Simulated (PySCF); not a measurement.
Job file and geometry (Å, from GFN2-xTB) of an NMR shielding run on `C[C@@H]1CC(CF)=[CH][GeH2]1`, C6H11FGe, PySCF 2.14.0, density-fitted response routines, GIAO PBE0/pcSseg-1 NMR shielding, non-relativistic, gas phase; density fitting, a coarse starting grid and PySCF grid level 2 are the driver's defaults:

```
$ OMP_NUM_THREADS=1 python probes_run.py task.json out

{"job": {"kind": "nmr", "xc": "PBE0", "basis": "pcSseg-1"}, "charge": 0, "multiplicity": 1}
C     -1.936873    -1.052875     0.280582
C     -1.291407     0.030263    -0.576029
C      0.129220    -0.377276    -0.993209
C      1.149458     0.128260    -0.004460
C      2.480422    -0.558367    -0.043838
F      3.386954     0.012986     0.812390
C      0.841841     1.143581     0.797022
Ge    -0.999079     1.680870     0.513069
H     -1.338132    -1.234837     1.172170
H     -2.026253    -1.988884    -0.270369
H     -2.932678    -0.744703     0.595648
H     -1.903687     0.186352    -1.465506
H      0.367933     0.056761    -1.968989
H      0.208599    -1.463306    -1.096986
H      2.386637    -1.611267     0.253123
H      2.917674    -0.506315    -1.049365
H      1.555533     1.551060     1.493168
H     -1.844357     1.764121     1.755709
H     -1.161609     2.992826    -0.211594
```

Q: What does the program print?

A: 
```
coarse grid: 70992 points
cycle   1  E = -2411.0690478467  dE =  2.663e-01  |g| = 1.009e+00  |ddm| = 4.016e+00
cycle   2  E = -2410.9978291522  dE =  7.122e-02  |g| = 1.146e+00  |ddm| = 1.369e+00
cycle   3  E = -2411.1733463021  dE = -1.755e-01  |g| = 1.463e-01  |ddm| = 9.053e-01
cycle   4  E = -2411.1766501758  dE = -3.304e-03  |g| = 7.355e-02  |ddm| = 1.556e-01
cycle   5  E = -2411.1776820949  dE = -1.032e-03  |g| = 1.431e-02  |ddm| = 7.197e-02
cycle   6  E = -2411.1777323164  dE = -5.022e-05  |g| = 4.367e-03  |ddm| = 1.703e-02
cycle   7  E = -2411.1777362877  dE = -3.971e-06  |g| = 7.046e-04  |ddm| = 4.164e-03
final grid: 150984 points
cycle   8  E = -2411.1778127924  dE = -3.536e-08  |g| = 7.928e-04  |ddm| = 3.118e-03
cycle   9  E = -2411.1778127028  dE =  8.960e-08  |g| = 1.036e-03  |ddm| = 1.943e-03
cycle  10  E = -2411.1778129500  dE = -2.471e-07  |g| = 7.765e-05  |ddm| = 1.039e-03
cycle  11  E = -2411.1778129514  dE = -1.454e-09  |g| = 2.086e-05  |ddm| = 1.123e-04
cycle  12  E = -2411.1778129515  dE = -8.640e-11  |g| = 4.674e-06  |ddm| = 1.981e-05
converged SCF energy = -2411.1778129515

GIAO shielding tensors (ppm)
atom      isotropic    diamagn.    paramagn.     s11        s22        s33       span
  0 C      164.940     246.399     -81.459    140.264    168.152    186.405     46.141
  1 C      163.718     248.755     -85.037    146.507    166.779    177.867     31.359
  2 C      142.513     249.254    -106.741    119.977    143.844    163.718     43.741
  3 C       20.670     263.563    -242.893    -95.174     34.796    122.388    217.561
  4 C       98.213     239.523    -141.310     66.546     79.189    148.902     82.356
  5 F      422.884     469.157     -46.273    399.938    409.587    459.126     59.188
  6 C       65.967     254.187    -188.220    -33.946     58.788    173.059    207.006
  7 Ge    1417.028    2755.475   -1338.447   1269.319   1421.006   1560.761    291.442
  8 H       30.580      30.604      -0.024     26.198     29.786     35.756      9.558
  9 H       30.563      29.551       1.011     25.736     27.610     38.342     12.607
 10 H       30.463      29.221       1.243     24.763     28.437     38.190     13.427
 11 H       29.831      31.782      -1.952     25.763     26.729     37.000     11.237
 12 H       29.099      31.650      -2.551     24.511     27.211     35.576     11.066
 13 H       30.046      32.818      -2.772     25.268     29.850     35.019      9.751
 14 H       26.486      27.732      -1.246     21.858     28.004     29.597      7.739
 15 H       26.498      27.242      -0.743     21.518     28.405     29.572      8.054
 16 H       25.305      32.304      -6.999     22.647     25.415     27.854      5.207
 17 H       27.362      29.624      -2.262     21.124     22.001     38.962     17.838
 18 H       26.959      29.422      -2.464     20.771     21.047     39.058     18.287
```

Relativistic effects, spin–orbit coupling among them, are left out; they matter for Ge and for the light atoms bonded to it.

Size and cost of the density-fitted run: 215 basis functions, 100 s wall time on 1 thread of an Arm Neoverse N1, shared host; peak memory 0.93 GiB.
